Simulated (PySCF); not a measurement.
Calculation: B3LYP-D3(BJ)/def2-TZVP // TPSS-D3(BJ)/def2-SVP (PySCF). All species are isolated molecules in the gas phase. B3LYP has the VWN-RPA correlation part, as in Gaussian. 

Reference species: [Cu(CO)(CH3)] (neutral, multiplicity 1).

```
Quantity                Value
-------------------  --------
LUMO                 -2.51 eV
coordination number         2
HOMO                 -6.45 eV
HOMO–LUMO gap         3.94 eV
```

Changed species: [Cu(C2H4)(CH3)] (L = C2H4, X = CH3; the reference has L = CO, X = CH3).

### Question
What does the change do to the LUMO, coordination number, HOMO and HOMO–LUMO gap?

### Answer
the LUMO goes up by 0.67 eV, to -1.84 eV; the coordination number rises by 1, to 3; the HOMO goes up by 0.60 eV, to -5.85 eV; the HOMO–LUMO gap rises by 0.07 eV, to 4.01 eV.
